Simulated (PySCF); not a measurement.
C4H3O (SMILES [c-]1ccco1), charge -1, singlet, geometry from GFN2-xTB.

Input for PySCF:
```python
from pyscf import gto, scf, dft

mol = gto.M(
    atom='''
O    -0.004341    0.047931    1.169040
C     0.016995    1.220550    0.394784
C    -0.017605   -1.044580    0.366982
C     0.015536    0.752944   -0.919969
C    -0.006104   -0.664033   -0.938463
H    -0.034597   -2.019360    0.839172
H     0.028937    1.373996   -1.813766
H    -0.012541   -1.327370   -1.797730
''',
    basis='def2-tzvp',
    charge=-1,
    spin=0,
    verbose=4,
)

mf = dft.RKS(mol)
mf.xc = 'camb3lyp'
mf = mf.density_fit(auxbasis='def2-universal-jkfit')
mf.kernel()
mf.analyze()
```

Problem. What HOMO energy does DF-CAMB3LYP/def2-TZVP run with PySCF give?

Solution. -1.33 eV

Problem. What number of basis functions does DF-CAMB3LYP/def2-TZVP give?

Solution. 173

Problem. What is the computed nuclear repulsion energy (DF-CAMB3LYP/def2-TZVP)?

Solution. 151.0358 Eh

Problem. Roughly what does it cost on one core?

Solution. about 11 core-seconds (a rough figure).
